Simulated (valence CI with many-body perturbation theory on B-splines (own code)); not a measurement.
E1 transitions of Db⁹⁸⁺

Method: configuration interaction combined with many-body perturbation theory (CI+MBPT): five valence electrons over a frozen Dirac-Fock core [He], a basis of 9 s, 9 p, 8 d, 6 f, 3 g, 1 h functions for each j, with the one-electron correlation potential Σ1 (screened to all orders), the two-electron term Σ2, the three-electron term Σ3, Breit, model QED; selected single and double excitations, second order for the rest (own B-spline code, finite nucleus).

The last digits are not significant, and no measured levels were compared; by estimate large intervals hold to a few tenths of a per cent, small ones and those within an open d or f shell to about a per cent. Among the levels kept, up to 1500 cm⁻¹ of a level comes from second order outside the variational space, and about a tenth of that is noise between levels of different J, which matters for small intervals.

Lines 151 to 200 of 263 in falling wavelength, among levels below 230150 × 10³ cm⁻¹, chosen from the strongest by gf and those to the six lowest levels. Wavelengths and rates use the calculated energies. Electric multipoles are in the length gauge, E1 and E2 with the static RPA response of the core. Weak lines are less certain than strong ones. Lines between different terms over intervals too small for the method are left out, as are lines whose strength nearly cancels. The highest levels of a list are the least certain.

Levels are named by their leading jj configuration (3d3/2^4 stands for four electrons in 3d with j = 3/2), which in mixed levels can hold well under half, so a name can repeat and another be missing. Letters in brackets count levels of one name in rising energy.

| λ vac (Å) | Upper | Lower | A (s⁻¹) | log gf | Branch % |
| --- | --- | --- | --- | --- | --- |
| 0.7218 | (2s^2 2p1/2 2p3/2 3s) J=1/2 | (2s^2 2p1/2 2p3/2^2) J=3/2 | 1.27e+15 | -0.70 | 63.3 |
| 0.7214 | (2s^2 2p1/2 2p3/2 3s) J=3/2 [b] | (2s^2 2p1/2 2p3/2^2) J=3/2 | 1.72e+14 | -1.27 | 9.0 |
| 0.7173 | (2s 2p1/2^2 2p3/2 3s) J=3/2 [b] | (2s 2p1/2^2 2p3/2^2) J=5/2 | 8.40e+13 | -1.59 | 6.5 |
| 0.6992 | (2s^2 2p1/2^2 4s) J=1/2 | (2s^2 2p1/2 2p3/2^2) J=3/2 | 1.70e+11 | -4.60 | 0.0 |
| 0.6968 | (2s 2p1/2^2 2p3/2 3p1/2) J=3/2 [a] | (2s^2 2p1/2 2p3/2^2) J=1/2 | 1.50e+11 | -4.36 | 0.0 |
| 0.6931 | (2s 2p1/2^2 2p3/2 3p1/2) J=5/2 | (2s^2 2p1/2 2p3/2^2) J=5/2 | 3.95e+11 | -3.77 | 0.0 |
| 0.6929 | (2s 2p1/2^2 2p3/2 3p1/2) J=3/2 [a] | (2s^2 2p1/2 2p3/2^2) J=5/2 | 6.68e+10 | -4.72 | 0.0 |
| 0.6925 | (2s 2p1/2^2 2p3/2 3p1/2) J=5/2 | (2s^2 2p1/2 2p3/2^2) J=3/2 | 5.37e+10 | -4.64 | 0.0 |
| 0.6923 | (2s 2p1/2^2 2p3/2 3p1/2) J=3/2 [a] | (2s^2 2p1/2 2p3/2^2) J=3/2 | 1.94e+12 | -3.25 | 0.2 |
| 0.6912 | (2s 2p1/2^2 2p3/2 3p1/2) J=3/2 [b] | (2s^2 2p1/2 2p3/2^2) J=1/2 | 5.63e+11 | -3.79 | 0.0 |
| 0.6912 | (2s 2p1/2^2 2p3/2 3p1/2) J=1/2 | (2s^2 2p1/2 2p3/2^2) J=1/2 | 1.50e+11 | -4.67 | 0.0 |
| 0.6901 | (2s^2 2p1/2^2 4p3/2) J=3/2 | (2s 2p1/2^2 2p3/2^2) J=1/2 | 8.91e+10 | -4.59 | 0.0 |
| 0.6873 | (2s 2p1/2^2 2p3/2 3p1/2) J=3/2 [b] | (2s^2 2p1/2 2p3/2^2) J=5/2 | 8.40e+11 | -3.62 | 0.0 |
| 0.6867 | (2s 2p1/2^2 2p3/2 3p1/2) J=3/2 [b] | (2s^2 2p1/2 2p3/2^2) J=3/2 | 7.28e+11 | -3.69 | 0.0 |
| 0.6867 | (2s 2p1/2^2 2p3/2 3p1/2) J=1/2 | (2s^2 2p1/2 2p3/2^2) J=3/2 | 5.38e+11 | -4.12 | 0.0 |
| 0.6832 | (2s^2 2p1/2^2 4p3/2) J=3/2 | (2s 2p1/2^2 2p3/2^2) J=5/2 | 2.75e+11 | -4.11 | 0.1 |
| 0.6726 | (2s^2 2p1/2^2 4f5/2) J=5/2 | (2s 2p1/2^2 2p3/2^2) J=5/2 | 9.88e+10 | -4.40 | 0.0 |
| 0.6691 | (2s^2 2p1/2^2 4f7/2) J=7/2 | (2s 2p1/2^2 2p3/2^2) J=5/2 | 8.41e+11 | -3.35 | 0.1 |
| 0.6632 | (2s^2 2p1/2^2 4d3/2) J=3/2 | (2s^2 2p1/2 2p3/2^2) J=1/2 | 1.83e+11 | -4.32 | 0.0 |
| 0.6576 | (2s^2 2p1/2 2p3/2 3p3/2) J=1/2 [a] | (2s 2p1/2^2 2p3/2^2) J=1/2 | 5.03e+11 | -4.19 | 0.6 |
| 0.6575 | (2s^2 2p1/2 2p3/2 3p3/2) J=3/2 [a] | (2s 2p1/2^2 2p3/2^2) J=1/2 | 1.24e+11 | -4.49 | 0.1 |
| 0.6542 | (2s^2 2p1/2 2p3/2 3p3/2) J=1/2 [b] | (2s 2p1/2^2 2p3/2^2) J=1/2 | 4.21e+11 | -4.27 | 0.4 |
| 0.6523 | (2s^2 2p1/2^2 4d5/2) J=5/2 | (2s^2 2p1/2 2p3/2^2) J=5/2 | 9.21e+10 | -4.45 | 0.0 |
| 0.6517 | (2s^2 2p1/2^2 4d5/2) J=5/2 | (2s^2 2p1/2 2p3/2^2) J=3/2 | 5.17e+11 | -3.70 | 0.0 |
| 0.6515 | (2s^2 2p1/2 2p3/2 3p3/2) J=5/2 [a] | (2s 2p1/2^2 2p3/2^2) J=5/2 | 3.69e+11 | -3.85 | 0.4 |
| 0.6512 | (2s^2 2p1/2 2p3/2 3p3/2) J=3/2 [a] | (2s 2p1/2^2 2p3/2^2) J=5/2 | 1.94e+11 | -4.31 | 0.2 |
| 0.6512 | (2s^2 2p1/2 2p3/2 3p3/2) J=7/2 | (2s 2p1/2^2 2p3/2^2) J=5/2 | 6.68e+10 | -4.47 | 0.1 |
| 0.6495 | (2s^2 2p1/2 2p3/2 3p3/2) J=5/2 [b] | (2s 2p1/2^2 2p3/2^2) J=5/2 | 1.75e+11 | -4.18 | 0.2 |
| 0.6336 | (2s 2p1/2^2 2p3/2 3d3/2) J=3/2 [a] | (2s 2p1/2^2 2p3/2^2) J=1/2 | 4.44e+14 | -0.97 | 28.5 |
| 0.6331 | (2s 2p1/2^2 2p3/2 3d3/2) J=1/2 [a] | (2s 2p1/2^2 2p3/2^2) J=1/2 | 2.64e+14 | -1.50 | 34.1 |
| 0.6298 | (2s^2 2p1/2 2p3/2 3d3/2) J=3/2 [a] | (2s^2 2p1/2 2p3/2^2) J=1/2 | 2.34e+14 | -1.26 | 8.6 |
| 0.6293 | (2s^2 2p1/2 2p3/2 3d3/2) J=1/2 [a] | (2s^2 2p1/2 2p3/2^2) J=1/2 | 4.21e+14 | -1.30 | 23.2 |
| 0.6291 | (2s 2p1/2^2 2p3/2 3d3/2) J=3/2 [b] | (2s 2p1/2^2 2p3/2^2) J=3/2 | 6.76e+14 | -0.79 | 40.4 |
| 0.6291 | (2s 2p1/2^2 2p3/2 3d3/2) J=3/2 [b] | (2s 2p1/2^2 2p3/2^2) J=1/2 | 1.81e+14 | -1.37 | 10.8 |
| 0.6290 | (2s 2p1/2^2 2p3/2 3d3/2) J=5/2 [b] | (2s 2p1/2^2 2p3/2^2) J=3/2 | 1.99e+14 | -1.15 | 18.6 |
| 0.6286 | (2s^2 2p1/2 2p3/2 3d3/2) J=3/2 [b] | (2s^2 2p1/2 2p3/2^2) J=1/2 | 4.41e+14 | -0.98 | 4.8 |
| 0.6285 | (2s 2p1/2^2 2p3/2 3d3/2) J=1/2 [b] | (2s 2p1/2^2 2p3/2^2) J=3/2 | 6.32e+14 | -1.13 | 35.1 |
| 0.6284 | (2s 2p1/2^2 2p3/2 3d3/2) J=1/2 [b] | (2s 2p1/2^2 2p3/2^2) J=1/2 | 4.71e+14 | -1.25 | 26.1 |
| 0.6281 | (2s 2p1/2^2 2p3/2 3d3/2) J=5/2 [a] | (2s 2p1/2^2 2p3/2^2) J=5/2 | 5.89e+14 | -0.68 | 71.9 |
| 0.6281 | (2s^2 2p1/2 2p3/2 3d3/2) J=1/2 [b] | (2s^2 2p1/2 2p3/2^2) J=1/2 | 2.44e+14 | -1.54 | 2.6 |
| 0.6279 | (2s^2 2p1/2^2 3d3/2) J=3/2 | (2s^2 2p1/2^2 2p3/2) J=3/2 | 1.08e+15 | -0.59 | 95.9 |
| 0.6278 | (2s 2p1/2^2 2p3/2 3d3/2) J=7/2 | (2s 2p1/2^2 2p3/2^2) J=5/2 | 2.86e+14 | -0.87 | 67.9 |
| 0.6278 | (2s 2p1/2^2 2p3/2 3d3/2) J=3/2 [a] | (2s 2p1/2^2 2p3/2^2) J=5/2 | 1.01e+15 | -0.62 | 64.9 |
| 0.6267 | (2s^2 2p1/2 2p3/2 3d3/2) J=5/2 [a] | (2s^2 2p1/2 2p3/2^2) J=5/2 | 6.81e+14 | -0.62 | 85.7 |
| 0.6266 | (2s^2 2p1/2 2p3/2 3d3/2) J=3/2 [a] | (2s^2 2p1/2 2p3/2^2) J=5/2 | 1.45e+14 | -1.47 | 5.3 |
| 0.6262 | (2s^2 2p1/2 2p3/2 3d3/2) J=7/2 | (2s^2 2p1/2 2p3/2^2) J=5/2 | 3.08e+14 | -0.84 | 86.8 |
| 0.6262 | (2s^2 2p1/2 2p3/2 3d3/2) J=5/2 [a] | (2s^2 2p1/2 2p3/2^2) J=3/2 | 6.48e+11 | -3.64 | 0.1 |
| 0.6261 | (2s^2 2p1/2 2p3/2 3d3/2) J=3/2 [a] | (2s^2 2p1/2 2p3/2^2) J=3/2 | 7.61e+14 | -0.75 | 28.1 |
| 0.6256 | (2s^2 2p1/2 2p3/2 3d3/2) J=1/2 [a] | (2s^2 2p1/2 2p3/2^2) J=3/2 | 7.36e+14 | -1.06 | 40.7 |
| 0.6256 | (2s^2 2p1/2 2p3/2 3d3/2) J=5/2 [b] | (2s^2 2p1/2 2p3/2^2) J=5/2 | 5.74e+13 | -1.69 | 0.6 |

Problem. How does gf follow from A for the line at 0.6261 Å?

Solution. gf = 1.4992 × (2J+1)_upper × A / σ², with σ = 159719715 cm⁻¹ and 2J+1 = 4: gf = 0.179.

Timing: the run behind this needed 2.8 min of wall time on one thread of Arm Neoverse V1. The host was shared with other jobs.
